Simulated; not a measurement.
Input:

Input:
```yaml
crystal:
  periodic: [false, false, false]
  atoms:
    - {symbol: W, position_ang: [-0.98016394, -0.62311332, -0.84580650]}
    - {symbol: O, position_ang: [0.54200350, -0.15361526, 0.34095341]}
    - {symbol: H, position_ang: [0.48199997, 0.81242354, 0.45700666]}
basis:
  gaussian:
    orbitals: def2-TZVP
hamiltonian:
  xc: b3lyp
  dispersion: d3bj
magnetization: {spin_polarized: true, initial_magnetization: 3}
relax: {f_tol: 0.002, max_steps: 150}
```

Q: Predict the final energy.

A: -142.87454 Eh (B3LYP-D3(BJ)/def2-TZVP). The basis has 77 functions.
